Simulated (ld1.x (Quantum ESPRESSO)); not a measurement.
## Building the RRKJ potential for H (Z = 1) (PBE, non-relativistic).

The input file (ld1.x (Quantum ESPRESSO) 7.5):

```
&input
   title='H', zed=1., rel=0, dft='PBE', iswitch=3,
   config='1s1 2p-2',
   nld=2, rlderiv=0.80, eminld=-2.0, emaxld=5.0, deld=0.02
 /
 &inputp
   pseudotype=2, tm=.false., lloc=0,
   nlcc=.false.,
   file_pseudopw='H.UPF', file_wfcaegen='ae.wfc', file_wfcncgen='nc.wfc', file_beta='beta', file_chi='chi'
 /
2
2P  2  1  -2.00   0.05  0.70  0.70  0.0
1S  1  0   1.00   0.00  0.65  0.65  0.0
 &test
   configts(1)='1s1'
 /
```

Command:

```bash
ld1.x < H.in > H.out
```

Resulting log (shortened: banner, matrices, multipoles, cross overlaps and the repeated all-electron block are left out):

```
Program LD1 v.7.5
     --------------------------- All-electron run ----------------------------

     H

     atomic number is  1.00
     dft =PBE   lsd =0 sic =0 latt =0  beta=0.20 tr2=1.0E-14
     Exchange-correlation= PBE
                           (   1   4   3   4   0   0   0)
     mesh = 929 r(mesh) =  99.48432 a.u. xmin = -7.00 dx = 0.01250
     1 Ry =  13.60569312 eV

     n l     nl                  e(Ry)          e(Ha)          e(eV)
     1 0     1S 1( 1.00)        -0.4772        -0.2386        -6.4927

     final scf error:  5.2E-15 reached in  20 iterations

     Etot =      -0.917874 Ry,      -0.458937 Ha,     -12.488311 eV

     Ekin =       0.894488 Ry,       0.447244 Ha,      12.170134 eV
     Encl =      -1.889246 Ry,      -0.944623 Ha,     -25.704507 eV
     Eh   =       0.579617 Ry,       0.289809 Ha,       7.886098 eV
     Exc  =      -0.502733 Ry,      -0.251367 Ha,      -6.840036 eV

     normalization and overlap integrals

     s(1S/1S) =  1.000000  <r> =   1.6358  <r2> =    3.6635  r(max) =   1.0253

     ------------------------ End of All-electron run ------------------------

     --------------------- Generating NC pseudopotential ---------------------

      Generating local pot.: lloc=0, matching radius rcloc =   0.6500

      Wfc   2P  rcut= 0.705  Estimated cut-off energy=      335.76 Ry
      This function has    0 nodes for 0 < r <    0.705

     ------------------- End of pseudopotential generation -------------------

     Computing logarithmic derivative in   0.80354
     Computing logarithmic derivative in   0.80354
     Computing the partial wave expansion
       no projector for channel:   0
     R is outside the sphere for l=    1 j= 0.00

     ---------------------- Testing the pseudopotential ----------------------

     H

     atomic number is  1.00   valence charge is  1.00
     dft =PBE   lsd =0 sic =0 latt =0  beta=0.20 tr2=1.0E-14
     mesh = 929 r(mesh) =  99.48432 xmin = -7.00 dx = 0.01250

     n l     nl             e AE (Ry)        e PS (Ry)    De AE-PS (Ry)
     1 0     1S   1( 1.00)       -0.47720       -0.47720        0.00000

     eps = 3.8E-15  iter = 12

     Etot =      -0.917874 Ry,      -0.458937 Ha,     -12.488311 eV
     Etotps =    -0.917810 Ry,      -0.458905 Ha,     -12.487439 eV

     Ekin =       0.888897 Ry,       0.444448 Ha,      12.094057 eV
     Encl =      -1.883700 Ry,      -0.941850 Ha,     -25.629044 eV
     Ehrt =       0.579558 Ry,       0.289779 Ha,       7.885284 eV
     Ecxc =      -0.502564 Ry,      -0.251282 Ha,      -6.837737 eV

     ---------------------- End of pseudopotential test ----------------------
```

Generation and configuration tests took about 0.19 s on one core of a shared server CPU.

Transferability test of the new file with ld1.x, input:

```
&input
   title='H', zed=1., rel=0, dft='PBE', iswitch=2,
   config='1s1 2p-2'
 /
 &test
   file_pseudo='H.UPF', nconf=2,
   configts(1)='1s1',
   configts(2)='1s0.5'
 /
```

```bash
ld1.x < H.test.in > H.test.out
```

Pseudopotential blocks of its output, shortened (energy terms left out):

```
     ---------------------- Testing the pseudopotential ----------------------

     n l     nl             e AE (Ry)        e PS (Ry)    De AE-PS (Ry)
     1 0     1S   1( 1.00)       -0.47720       -0.47720        0.00000

     eps = 1.0E-15  iter = 12

     Etot =      -0.917874 Ry,      -0.458937 Ha,     -12.488310 eV
     Etotps =    -0.917810 Ry,      -0.458905 Ha,     -12.487439 eV

     ---------------------- End of pseudopotential test ----------------------

          ---------------------- Testing the pseudopotential ----------------------

     n l     nl             e AE (Ry)        e PS (Ry)    De AE-PS (Ry)
     1 0     1S   1( 0.50)       -0.93202       -0.93199       -0.00003

     eps = 8.2E-16  iter = 10

     Etot =      -0.567893 Ry,      -0.283947 Ha,      -7.726585 eV
     Etotps =    -0.567834 Ry,      -0.283917 Ha,      -7.725781 eV
     dEtot_ae =       0.349980 Ry
     dEtot_ps =       0.349975 Ry,   Delta E=       0.000005 Ry

     ---------------------- End of pseudopotential test ----------------------
```
